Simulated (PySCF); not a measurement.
**Molecular orbitals of ThO**

PBE0 at R = 1.873 Å; basis Th ANO-RCC-VDZP, O ANO-RCC-VDZP; spin-free X2C with a Gaussian nucleus; PySCF 2.14. State: triplet, about 0.4 electrons in the 5f shell (Mulliken), a second solution, started from another occupation. Only the outer orbitals are listed, counted within each symmetry.

```
spin  orbital  occ.  ε (eV)  on Th (%)   main shells (%)
   α       9π     1  -24.42         99           99 Th p
   α       9π     1  -24.42         99           99 Th p
   α      17σ     1  -20.12         50   48 O s, 41 Th p
   α      10π     1   -8.57         27   73 O p, 19 Th d
   α      10π     1   -8.57         27   73 O p, 19 Th d
   α      18σ     1   -8.02         29   68 O p, 18 Th d
   α      19σ     1   -4.76         99   86 Th s, 8 Th d
   α       5δ     1   -4.00        100           98 Th d
   α       5δ     0   -1.59        100           99 Th d
   α      11π     0   -1.19         97  53 Th p, 37 Th d
   α      11π     0   -1.19         97  53 Th p, 37 Th d
   β       9π     1  -23.68         99           99 Th p
   β       9π     1  -23.68         99           99 Th p
   β      17σ     1  -20.10         52   46 O s, 43 Th p
   β      10π     1   -8.60         23   76 O p, 16 Th d
   β      10π     1   -8.60         23   76 O p, 16 Th d
   β      18σ     1   -8.02         27   70 O p, 16 Th d
   β      19σ     0   -2.20        100           89 Th s
   β       5δ     0   -0.81        100           99 Th d
   β       5δ     0   -0.43        100           99 Th d
```

Question: Which are the highest filled and the lowest empty level, where do they sit, and how wide is the gap?

Answer: Highest filled α 5δ at -4.00 eV (in %: 98 Th d); lowest empty β 19σ at -2.20 eV (in %: 89 Th s); the gap at PBE0 is 1.80 eV.

| Property | Result |
| --- | --- |
| bond order (Mayer) | 2.37 |
| ⟨S²⟩ | 2.007 |
| charge on Th (Mulliken, basis-dependent) | 0.42 |
| charge on Th (Löwdin, basis-dependent) | 0.09 |
| dipole moment (positive dipole means Th(−)O(+)) | -4.57 D |

Spin–orbit coupling is left out, which matters for elements this heavy, above all for dissociation energies.
